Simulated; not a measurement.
Isoelectronic series with 20 electrons, all held in the configuration [Ar] 4s2, which need not be the ground one along the series. All-electron calculation, scalar-relativistic Kohn-Sham, r2SCAN, spin-polarised, spherical densities, finite nucleus; meta-GGA in the generalised Kohn-Sham scheme; Fermi nuclear charge, rms radius of each element as measured or else 0.836 A^(1/3) + 0.57 fm. Program: a radial shooting solver on a logarithmic mesh with Libxc functionals. Total energies (hartree) and mean radii <r> (bohr):

ion	E (hartree)	4s	3p
Ca	-680.51084	4.079	1.270
V3+	-946.34516	2.358	0.9539
Fe6+	-1258.90913	1.749	0.7677
Cu9+	-1618.49006	1.406	0.6437
Ge12+	-2025.52205	1.181	0.5546
Br15+	-2480.53539	1.019	0.4873
Sr18+	-2984.14337	0.8970	0.4346
Nb21+	-3537.04084	0.8010	0.3921
Ru24+	-4140.00677	0.7234	0.3571
Ag27+	-4793.91529	0.6593	0.3277
Sn30+	-5499.72705	0.6053	0.3027
I33+	-6258.51164	0.5591	0.2811
Ba36+	-7071.4491	0.5192	0.2623
Pr39+	-7939.8459	0.4842	0.2457
Sm42+	-8865.1034	0.4533	0.2310
Tb45+	-9848.8855	0.4258	0.2179
Er48+	-10892.8181	0.4012	0.2060
Lu51+	-11998.9180	0.3789	0.1954
W54+	-13169.3948	0.3586	0.1856
Ir57+	-14406.5391	0.3401	0.1768
Hg60+	-15712.9942	0.3231	0.1686
Bi63+	-17091.7429	0.3075	0.1611
Rn66+	-18545.8029	0.2929	0.1541
Ac69+	-20079.6280	0.2794	0.1477

Timing: 24 timed runs behind this took 0.13 to 0.2 s of wall time each (median 0.15 s), on one thread (processor not recorded).
